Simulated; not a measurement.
Values are calculated unless marked as measured or tabulated.
Correlation energies from several functionals, in hartree. Species: Ti11+ [Ne] 3s1; Og [Rn] 5f14 6d10 7s2 7p6; Pb2+ [Hg]; Mg+ [Ne] 3s1. Code: a radial shooting solver on a logarithmic mesh with Libxc functionals. Model: non-relativistic Kohn-Sham, LDA (Slater exchange, Perdew-Wang correlation), spin-polarised, spherical densities, point nucleus. Every spin shell is full or empty, so the densities are truly spherical. Functionals are evaluated on that one density, not self-consistently.

functional     Ti11+       Og     Pb2+       Mg+
PW92         -1.0821  -12.886  -8.4606  -0.84139
Wigner      -0.56307  -6.4051  -4.3464  -0.53707
Chachiyo     -1.0682  -12.761  -8.3698  -0.82560
PBE         -0.43347  -7.8570  -4.9789  -0.38144
PBEsol      -0.51730  -8.7228  -5.5708  -0.45112
TPSS        -0.43513  -7.8512  -4.9772  -0.38288
r2SCAN      -0.43955  -7.9142  -5.0277  -0.38268
Tao-Mo      -0.39636  -7.7208  -4.8703  -0.34361

Timing: 4 timed runs behind this needed 0.16 to 0.53 s of wall time each, on one thread (processor not recorded).
